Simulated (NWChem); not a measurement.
Molecule: C2H4CuF; SMILES of its parts C=C.[F][Cu]

```xyz
8

Cu    -0.0518     0.2905     0.0000
F      0.0818     2.0390     0.0000
C     -0.8830    -1.5480     0.0000
C      0.4877    -1.6547     0.0000
H     -1.4581    -1.6174     0.9299
H     -1.4581    -1.6174    -0.9299
H      1.0451    -1.8107    -0.9302
H      1.0451    -1.8107     0.9302
```
Atoms are numbered in this order, from 1.

Coordinates come from a PBE0/def2-SVP optimisation.

Q: Give the principal values of the shielding tensors (ppm) of Cu1, F2, C3 from KT2/pcSseg-1, GIAO (NWChem), with their diamagnetic and paramagnetic parts as GIAO splits them.

A: 
```json
[
 {"atom": "Cu1", "σ11": "42.9", "σ22": "230.8", "σ33": "1694.2", "isotropic": "656.0", "diamagnetic": "2405.1", "paramagnetic": "-1749.2"},
 {"atom": "F2", "σ11": "-47.6", "σ22": "334.4", "σ33": "429.0", "isotropic": "238.6", "diamagnetic": "470.6", "paramagnetic": "-232.0"},
 {"atom": "C3", "σ11": "20.5", "σ22": "90.6", "σ33": "175.1", "isotropic": "95.4", "diamagnetic": "253.3", "paramagnetic": "-157.9"}
]
```
